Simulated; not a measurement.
Reactions of AlBrClHO, SMILES `[OH][Al]([Cl])[Br]`.

Isolated molecules relaxed with PBE0-D4/def2-TZVP; ΔE leaves out vibrations. CCSD(T)/CBS is the MP2 limit (def2-TZVPP, def2-QZVPP) plus CCSD(T) − MP2 in def2-TZVPP, frozen cores. This one scheme is used for every species. DFT in def2-TZVPP. For Br, Ge outer-core shells are correlated without core-valence functions, which leaves a few kJ/mol of doubt a bond. Scalar relativity is left out up to krypton. One conformer a species, not always the lowest.

```tsv
reaction	PBE0-D4 (kJ/mol)
`[OH][Al]([Cl])[Br]` + `NB(S)O[SiH3]` → `[OH][Al]([SH])[Cl]` + `NB(Br)O[SiH3]`	15
`[OH][Al]([Cl])[Br]` + `N[SiH2][GeH3]` → `N[SiH2][Al]([OH])[Cl]` + `[GeH3][Br]`	83
`[OH][Al]([Cl])[Br]` + `CO[Si](O)([SiH3])Cl` → `C[O][Al]([OH])[Cl]` + `O[Si]([SiH3])(Cl)Br`	38
`[OH][Al]([Cl])[Br]` + `F[Si]S` → `[OH][Al]([F])[Cl]` + `S[Si]Br`	3
`[OH][Al]([Cl])[Br]` + `CNC(C)N` → `[NH2][Al]([Cl])[Br]` + `CNC(C)O`	37
`[OH][Al]([Cl])[Br]` + `O[B-]1(O)OC(C(F)(F)F)=CC(C(F)(F)F)=[O+]1` → `[OH][Al-]1([Cl])[O]C(C(F)(F)F)=CC(C(F)(F)F)=[O+]1` + `OB(O)Br`	-80
```

Q: Give the CCSD(T)/CBS values in the same order. (Estimate.)

A: The calculation gave: 15, 94, 40, 4, 41, -83 kJ/mol.

Largest T1 diagnostic: 0.015, for `O[B-]1(O)OC(C(F)(F)F)=CC(C(F)(F)F)=[O+]1`.

Wall times of runs on species here: PBE0-D4/def2-TZVP vibrational analysis (14 runs), 12 s to 4.7 min each. They ran on 2 to 4 threads of various AMD EPYC, Arm Neoverse and Intel Xeon processors (where recorded), plus one NVIDIA H100 GPU for one of the runs. Some shared hosts and GPUs; development build.
